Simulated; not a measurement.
Reactions of AlFH₅NSi (`F[SiH2][NH][AlH2]`).

Gas-phase electronic energies from the program, PBE0-D4/def2-TZVP geometries. CCSD(T)/CBS is the MP2 limit (def2-TZVPP, def2-QZVPP) plus CCSD(T) − MP2 in def2-TZVPP, frozen cores. This one scheme is used for every species. Each species was taken in one conformer, which may not be the lowest.

Problem. Order these by ΔE at CCSD(T)/CBS, lowest first. (Estimate.)
A. `F[SiH2][NH][AlH2]` + `C=C(S)S` → `C=C(S)S[SiH2]F` + `[NH2][AlH2]`
B. `F[SiH2][NH][AlH2]` + `BOC` → `BO[CH2][AlH2]` + `N[SiH2]F`
C. `F[SiH2][NH][AlH2]` + `NC=O` → `NC(=O)[SiH2]F` + `[NH2][AlH2]`
D. `F[SiH2][NH][AlH2]` + silanol → `F[SiH2]O[SiH3]` + `[NH2][AlH2]`

Solution. D (-12.5 kcal/mol), A (+3.2 kcal/mol), C (+21.3 kcal/mol), B (+31.0 kcal/mol).

Largest T1 diagnostic: 0.016, for `NC=O`.

Wall time of a run on species here: CCSD(T)/def2-QZVPP single point, 77 s. It ran on 2 threads (processor not recorded). Development build of the program.
